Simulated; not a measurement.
The lawrencium ion Lr34+, 69 electrons, occupied as [Xe] 4f14 5d1. Method: scalar-relativistic Kohn-Sham, r2SCAN, spin-polarised, spherical densities, finite nucleus; open shells are filled with parallel spins first (spin-orbit coupling, left out, can overturn this in heavy ions); meta-GGA in the generalised Kohn-Sham scheme; Fermi nuclear charge, rms radius 5.95 fm (estimated from 0.836 A^(1/3) + 0.57 fm); computed with a radial shooting solver on a logarithmic mesh with Libxc functionals.

Unscreened Slater integrals over Kohn-Sham orbitals (hartree). They are taken over the spin-up orbitals.

\begin{tabular}{lr}
integral & value \\ \hline
F0(5d,5d) & 1.4982 \\
F2(5d,5d) & 0.79222 \\
F4(5d,5d) & 0.55015 \\
F0(5d,5p) & 1.5477 \\
F2(5d,5p) & 0.81875 \\
G1(5d,5p) & 1.0339 \\
G3(5d,5p) & 0.66105 \\
F0(5d,5s) & 1.6085 \\
G2(5d,5s) & 0.74669 \\
F0(5d,4f) & 1.8605 \\
F2(5d,4f) & 0.57840 \\
F4(5d,4f) & 0.29670 \\
G1(5d,4f) & 0.16375 \\
G3(5d,4f) & 0.17866 \\
G5(5d,4f) & 0.15249 \\
F0(5p,5p) & 1.6053 \\
F2(5p,5p) & 0.86322 \\
F0(5p,5s) & 1.6766 \\
G1(5p,5s) & 1.0949 \\
F0(5p,4f) & 1.9592 \\
F2(5p,4f) & 0.64863 \\
G2(5p,4f) & 0.19128 \\
G4(5p,4f) & 0.18201 \\
F0(5s,5s) & 1.7647 \\
F0(5s,4f) & 2.1117 \\
G3(5s,4f) & 0.24468 \\
F0(4f,4f) & 3.2056 \\
F2(4f,4f) & 1.6866 \\
F4(4f,4f) & 1.0976 \\
F6(4f,4f) & 0.80202 \\
\end{tabular}

Derived for the open shells (J is the average intra-shell exchange parameter used in DFT+U). 5d: Racah B = F2/49 - 5 F4/441 = 0.009930 hartree, C = 35 F4/441 = 0.04366 hartree, C/B = 4.40, F4/F2 = 0.694, J = (F2 + F4)/14 = 0.09588 hartree.

The run behind this needed 0.24 s (wall time) on one thread (processor not recorded).
